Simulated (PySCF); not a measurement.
An unknown gives this computed stick spectrum. Computed with TDDFT CAM-B3LYP/def2-SVPD, vertical, gas phase, core orbitals frozen in the response (PySCF 2.14.0, density-fitted response routines). Geometries: GFN2-xTB, one conformer each.

```tsv
state	λ (nm)	f
S1	199.6	0.0089
S2	178.4	0.458
S3	177.9	0.019
S4	170.3	0.0010
S5	167.9	0.022
S6	167.0	0.0017
S7	156.7	0.0000
S8	151.9	0.024
```

**Question.** Which structure fits?
A. `OCCC1=C[SiH2][SiH2]1`
B. `O=C1CCC(=O)[SiH2]1`
C. `CC(C)(C(F)F)C`
D. `C=C(C)O[SiH2]CF`
E. `C=C[C@@H]1C[Si@@H](O)[SiH2]1`

**Answer.** D. Its S1 lies at 6.21 eV; the nearest of the others has S1 at 5.94 eV. S1 is HOMO→LUMO (88%). Löwdin shares by element: HOMO carbon 67% or more, oxygen 18%; LUMO silicon 21%, hydrogen 17% or more, carbon 12% or more (atoms not listed hold the other 50%). At the same level the other candidates give, for their lowest levels:
- `C=C[C@@H]1C[Si@@H](O)[SiH2]1`: 235 nm (f 0.016); 221 nm (f 0.008); 201 nm (f 0.111); 192 nm (f 0.041); 191 nm (f 0.135); T1 4.22 eV; HOMO -8.04, LUMO 0.22 eV
- `O=C1CCC(=O)[SiH2]1`: 428 nm (f 0.000); 363 nm (f 0.001); 238 nm (f 0.001); 222 nm (f 0.001); 207 nm (f 0.041); T1 2.37 eV; HOMO -8.11, LUMO -1.07 eV
- `CC(C)(C)C(F)F`: 138 nm (f 0.065); 131 nm (f 0.056); 131 nm (f 0.078); 128 nm (f 0.001); 126 nm (f 0.056); T1 8.73 eV; HOMO -10.60, LUMO 1.23 eV
- `OCCC1=C[SiH2][SiH2]1`: 209 nm (f 0.001); 200 nm (f 0.001); 195 nm (f 0.029); 182 nm (f 0.000); 181 nm (f 0.022); T1 4.35 eV; HOMO -9.07, LUMO 0.42 eV

Shape of the structure used: `[CH2:1]=[C:2]([CH3:3])[O:4][SiH2:5][CH2:6][F:7]`: C1–C2–O4–Si5 180°, C2–O4–Si5–C6 180°, O4–Si5–C6–F7 180°.
Triplets come from the Tamm–Dancoff approximation.

Time and hardware: 5 timed runs behind this (TDDFT CAM-B3LYP/def2-SVPD; inputs of 13 to 17 atoms) took 30 s to 2.1 min of wall time each (median 85 s), on one thread of various Arm Neoverse and Intel Xeon processors (where recorded). Some hosts were shared with other jobs, which can slow a run.
